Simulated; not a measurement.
C2H8AlN from Hartree–Fock to CCSD(T)

```xyz
12

C    -1.413    1.373    0.091
Al   -0.198    0.023    0.826
C     1.516   -0.316   -0.049
N     0.446   -1.280   -0.554
H    -2.452    1.031    0.090
H    -1.385    2.293    0.685
H    -1.152    1.650   -0.935
H    -0.482   -0.757    2.185
H     1.885    0.295   -0.870
H     2.338   -0.862    0.407
H     0.260   -1.202   -1.544
H     0.636   -2.247   -0.331
```

Total charge 0; spin multiplicity 1. The bonds changed during the relaxation, so this is another structure than the one it started from. Geometry: relaxed with PBE0-D4/def2-TZVP. It is one conformer, not always the lowest. Frozen core, restricted reference, the Gaussian-basis code of the program. CBS rows extrapolate triple and quadruple zeta; past MP2 they add the triple-zeta difference.

```tsv
basis	HF (Eh)	MP2 corr.	CCSD corr.	(T)	CCSD(T) total
def2-SVP	-376.58034	?	-0.58513	?	?
def2-TZVPP	?	-0.65806	-0.70300	-0.02636	?
def2-QZVPP	?	-0.70152	–	–	–
CBS(def2)	-376.83388	-0.73371	-0.77864	as TZ	-377.63888
```

Fill in the withheld values. (An estimate is asked.)

Computed: def2-SVP MP2 corr.: -0.53246; def2-SVP (T): -0.01597; def2-SVP CCSD(T) total: -377.18144; def2-TZVPP HF (Eh): -376.81821; def2-TZVPP CCSD(T) total: -377.54757; def2-QZVPP HF (Eh): -376.83198.

Wall times of runs on this molecule (12 atoms): PBE0-D4/def2-SVP single point, 1.2 s; PBE0-D4/def2-TZVPP single point, 3.6 s; PBE0-D4/def2-QZVPP single point, 12 s; MP2/def2-QZVPP single point, 29 s; PBE0-D4/def2-TZVP vibrational analysis, 3.3 min; CCSD(T)/def2-TZVPP single point, 4 min. They ran on 2 threads of Intel Xeon Platinum 8223CL. The hosts were shared, and the program was a development build.
